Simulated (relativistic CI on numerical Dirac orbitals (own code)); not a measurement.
**Electric-dipole transitions in Fr XXXI**

Calculated at this level of theory: Dirac-Coulomb-Breit CI, KLI orbitals optimised for each configuration, QED by a radiative potential, unscaled Slater integrals (own radial code, finite nucleus).

Configurations in the expansion (outside the closed core [Ar] 3d10): 4s²4p⁶4d¹⁰4f¹¹, 4s²4p⁶4d¹⁰4f¹⁰5s, 4s²4p⁶4d⁹4f¹², 4s²4p⁶4d¹⁰4f⁹5s², 4s²4p⁶4d¹⁰4f¹⁰5p, 4s²4p⁶4d⁸4f¹³, 4s²4p⁶4d¹⁰4f¹⁰5d, 4s²4p⁵4d¹⁰4f¹², 4s4p⁶4d¹⁰4f¹², 4s²4p⁴4d¹⁰4f¹³, 4s²4p⁵4d⁹4f¹³, 4p⁶4d¹⁰4f¹³, 4s4p⁶4d⁹4f¹³, 4s4p⁶4d¹⁰4f¹¹5s, 4s4p⁵4d¹⁰4f¹³, 4s4p⁶4d¹⁰4f¹¹6s. Levels of other configurations are missing.

```tsv
λ vac (nm)	Lower	Upper	A (s⁻¹)	E lower (cm⁻¹)	E upper (cm⁻¹)
7.3276	4s²4p⁶4d¹⁰4f¹¹ ²G°9/2 [2]	4s²4p⁶4d¹⁰4f¹⁰5s ²H11/2 [176]	4.01e+04	32057	1396761
7.3744	4s²4p⁶4d¹⁰4f¹¹ ²H°11/2 [3]	4s²4p⁶4d¹⁰4f¹⁰5s ⁴G9/2 [175]	5.18e+04	40702	1396738
7.3791	4s²4p⁶4d¹⁰4f¹¹ ²G°9/2 [2]	4s²4p⁶4d¹⁰4f¹⁰5s ⁴H7/2 [168]	6.03e+04	32057	1387234
7.5429	4s²4p⁶4d¹⁰4f¹¹ ⁴I°13/2 [5]	4s²4p⁶4d¹⁰4f¹⁰5s ⁴H11/2 [161]	4.34e+04	58032	1383779
7.6078	4s²4p⁶4d¹⁰4f¹¹ ²H°9/2 [7]	4s²4p⁶4d¹⁰4f¹⁰5s ⁴H7/2 [178]	4.28e+05	85496	1399929
7.6350	4s²4p⁶4d¹⁰4f¹¹ ²P°3/2 [4]	4s²4p⁶4d¹⁰4f¹⁰5s ⁴F3/2 [145]	2.47e+05	49924	1359688
7.6477	4s²4p⁶4d¹⁰4f¹¹ ²K°15/2 [12]	4s²4p⁶4d¹⁰4f¹⁰5s ²I13/2 [188]	1.45e+05	108138	1415721
7.6696	4s²4p⁶4d¹⁰4f¹¹ ²G°9/2 [2]	4s²4p⁶4d¹⁰4f¹⁰5s ⁴G7/2 [127]	1.09e+05	32057	1335900
7.6897	4s²4p⁶4d¹⁰4f¹¹ ²H°11/2 [3]	4s²4p⁶4d¹⁰4f¹⁰5s ²G9/2 [133]	1.05e+05	40702	1341148
7.7905	4s²4p⁶4d¹⁰4f¹¹ ⁴I°13/2 [5]	4s²4p⁶4d¹⁰4f¹⁰5s ²H11/2 [134]	4.84e+04	58032	1341647
7.8273	4s²4p⁶4d¹⁰4f¹¹ ²G°9/2 [2]	4s²4p⁶4d¹⁰4f¹⁰5s ²I11/2 [103]	9.66e+04	32057	1309642
7.8350	4s²4p⁶4d¹⁰4f¹¹ ²I°11/2 [21]	4s²4p⁶4d¹⁰4f¹⁰5s ²G9/2 [197]	1.81e+05	146830	1423161
7.8976	4s²4p⁶4d¹⁰4f¹¹ ²H°11/2 [3]	4s²4p⁶4d¹⁰4f¹⁰5s ⁴G9/2 [101]	5.00e+04	40702	1306902
8.0449	4s²4p⁶4d¹⁰4f¹¹ ²G°9/2 [2]	4s²4p⁶4d¹⁰4f¹⁰5s ⁶D9/2 [79]	3.92e+04	32057	1275085
8.0844	4s²4p⁶4d¹⁰4f¹¹ ²I°11/2 [21]	4s²4p⁶4d¹⁰4f¹⁰5s ⁴H11/2 [161]	2.04e+05	146830	1383779
8.0930	4s²4p⁶4d¹⁰4f¹¹ ²D°5/2 [6]	4s²4p⁶4d¹⁰4f¹⁰5s ⁴F3/2 [109]	1.14e+05	81409	1317039
8.2051	4s²4p⁶4d¹⁰4f¹¹ ²K°15/2 [12]	4s²4p⁶4d¹⁰4f¹⁰5s ⁴I15/2 [117]	2.67e+05	108138	1326896
8.2442	4s²4p⁶4d¹⁰4f¹¹ ²L°15/2 [30]	4s²4p⁶4d¹⁰4f¹⁰5s ²L17/2 [194]	2.82e+05	208293	1421269
8.2686	4s²4p⁶4d¹⁰4f¹¹ ²P°3/2 [4]	4s²4p⁶4d¹⁰4f¹⁰5s ⁴F5/2 [70]	8.07e+04	49924	1259313
8.2934	4s²4p⁶4d¹⁰4f¹¹ ²H°11/2 [3]	4s²4p⁶4d¹⁰4f¹⁰5s ⁴G9/2 [63]	3.28e+04	40702	1246482
8.6615	4s²4p⁶4d¹⁰4f¹¹ ²K°15/2 [12]	4s²4p⁶4d¹⁰4f¹⁰5s ²L17/2 [73]	1.56e+05	108138	1262673
```

Terms are leading LS components. Brackets give the number of a level in order of energy, since labels repeat. The list gives strong lines, with weight on those to low levels, without lines whose two gauges differ by over a factor of 2.5, among the lowest 200 of 2848 levels, so that lines to higher ones, which can be the strongest, are missing. Levels whose partners in the same complex of configurations lie outside the list can be far off, and so can their lines. Rates are taken at the computed energies, electric ones in the length gauge.

At this charge energies of transitions that change n are usually good to better than 1 %, and those within a shell (Δn = 0) to a few per cent. Terms inside the open d or f shell come out 10 to 20 % too wide with unscaled integrals.

LS names give the leading component of a level, which can be under half, so a name can repeat, a term be missing and a line seem to break the LS rules.

The calculation behind this took 2 s (wall time) on one thread (processor not recorded).
